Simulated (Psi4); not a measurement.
The Psi4 input:
```
memory 2 GB

molecule {
-1 2
C    -0.00000000   -0.00000000    0.00000000
H    -0.70640000   -0.28200000   -0.76870000
H     0.11510000    1.07520000    0.00700000
H    -0.36470000   -0.32970000    0.96310000
H     0.95600000   -0.46350000   -0.20140000
}

set {
  basis pcseg-1
  reference uks
}

energy('svwn')
print_variables()
```

Question: Predict the number of basis functions from Psi4 with SVWN/pcseg-1.

Answer: 34

Question: Predict the <S^2> from SVWN/pcseg-1.

Answer: 0.750

Question: What is the computed nuclear repulsion energy (SVWN/pcseg-1)?

Answer: 13.5427 Eh

Question: Estimate the total energy that SVWN/pcseg-1 returns for this input.

Answer: -40.1704 Eh

A gas-phase anion may not be bound at this level; its values then depend on the basis.

These values belong to the state on which the SCF converged, which isn't shown to be the lowest.
